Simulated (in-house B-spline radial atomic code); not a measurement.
RPA and G0W0 on HSE06: the tennessine ion Ts⁵⁺

Configuration [Rn] 5f14 6d10 7s2, mean-field start HSE06. Computed with a B-spline radial code for spherical atoms: all electrons, scalar-relativistic (spin-free one-electron X2C), finite nucleus, each spin shell either full or empty, empty states to l = 9 with an (l + 1/2)⁻⁴ tail; G0W0 by contour deformation at full frequency.

The configuration is carried over from the isoelectronic series.

Without the two-electron picture change, the correlation of inner shells comes somewhat too large for so heavy an element.

Command:
```bash
python run_gw.py task.json out
```
Settings (radii: box in bohr, nucleus in fm):
```
Z                        117
electrons                112
configuration            [Rn] 5f14 6d10 7s2
hamiltonian              x2c
method                   hse06
lmax                     9
rms_radius               6.1289
spin_polarised           False
box_radius               10.43
intervals                66
ion_configuration        [Rn] 5f14 6d10 7s1
```

Cost of the run: 15 s on 1 thread of AMD EPYC 7R13 Processor (shared host).

Energies (hartree):

```tsv
term	value
mean-field total	-53042.22360
Hartree-Fock functional on these orbitals	-53024.72804
direct second order	-12.541
second-order exchange	2.9986
SOSEX correction	2.8579
```

(1) What is the RPA correlation energy, and what remains with SOSEX?

Quasi-particle levels (eV):

```tsv
level	occupied	mean field	Σx - vxc	Σc	QP weight	G0W0
7s	yes	-72.54	-3.57	?	?	?
6d	yes	-82.38	-6.14	-0.58	0.958	-89.10
5f	yes	-194.50	-14.19	4.90	0.890	-203.79
7p	no	-47.96	4.93	-1.52	0.975	-44.55
```

G0W0 = mean field + (Σx - vxc) + Σc, with Σc (partial-wave tail included) taken at the quasi-particle energy. Only the outer levels were computed. Levels of low weight are left out.

(2) Where does G0W0 put 7s?

(3) What does it cost to remove one electron (to [Rn] 5f14 6d10 7s1) by differences of total energies, each species on its own start (correlation terms add to the Hartree-Fock functional)?

Answers

(1) RPA gives -11.156 hartree (-2.71 eV per electron); RPA + SOSEX gives -8.2981, and the second-order doubles -9.5427 hartree (no singles). SOSEX takes back 26 % of the RPA value.

(2) At -78.21 eV, with Σc = -2.10 eV and a quasi-particle weight of 0.968.

(3) HSE06 77.33 eV, Hartree-Fock functional 75.61 eV, + RPA 78.05 eV, + RPA + SOSEX 77.59 eV, + second order 79.12 eV.
